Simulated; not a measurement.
Species: Ru. Configuration: [Kr] 4d7 5s1.

Calculated with a radial shooting solver on a logarithmic mesh with Libxc functionals: scalar-relativistic Kohn-Sham, BLYP, spin-polarised, spherical densities, finite nucleus; open shells are filled with parallel spins first (spin-orbit coupling, left out, can overturn this in heavy ions); Fermi nuclear charge, rms radius 4.4809 fm.

Energy parts (hartree):
| part | energy |
|---|---|
| total | -4531.29392 |
| kinetic | 4685.85554 |
| electron-nucleus | -10930.43289 |
| Hartree | 1847.27674 |
| exchange-correlation | -133.99330 |

Orbitals (lengths in bohr, moments of r in powers of bohr; r(90%) holds 90 % of the orbital's charge):
orbital,occ.,eigenvalue (hartree),<1/r>,r(90%)
1s up,1,-806.2955,45.87,0.0599
1s down,1,-806.2950,45.87,0.0599
2s up,1,-115.9265,10.37,0.225
2s down,1,-115.9120,10.37,0.225
2p up,3,-103.8375,10.06,0.207
2p down,3,-103.8263,10.06,0.207
3s up,1,-20.39623,3.594,0.594
3s down,1,-20.38808,3.593,0.594
3p up,3,-16.42523,3.422,0.608
3p down,3,-16.41609,3.422,0.608
3d up,5,-10.03271,3.194,0.612
3d down,5,-10.01902,3.194,0.611
4s up,1,-2.82584,1.345,1.48
4s down,1,-2.75850,1.350,1.48
4p up,3,-1.72591,1.197,1.68
4p down,3,-1.65466,1.201,1.67
4d up,5,-0.21189,0.8129,2.77
5s up,1,-0.16891,0.3878,5.00
4d down,2,-0.14255,0.7967,2.93
5s down,0,-0.13147,0.3642,5.41
5p up,0,-0.03858,0.2543,8.12

The highest occupied level is 4d down at -3.879 eV. For comparison, the ionisation energy in NIST's Atomic Spectra Database is 7.361 eV (measured). In exact Kohn-Sham theory the highest level is minus the ionisation energy, but local and semilocal functionals leave it too shallow, through self-interaction and a potential that decays too fast; potentials with the right tail come closer. The spin density at the nucleus is 11.81 e/bohr^3 (1s 0.03, 2s -0.68, 3s 0.35, 4s -1.64, 5s 13.75). The electron density at the nucleus is 1.125e+05 e/bohr^3 (large components only). Summed over all electrons, <r^2> = 52.86 bohr^2, which gives a Langevin (diamagnetic) susceptibility term of -41.9 x 10^-6 cm^3/mol.

Cost: the run behind this took 0.34 s on one thread (processor not recorded).
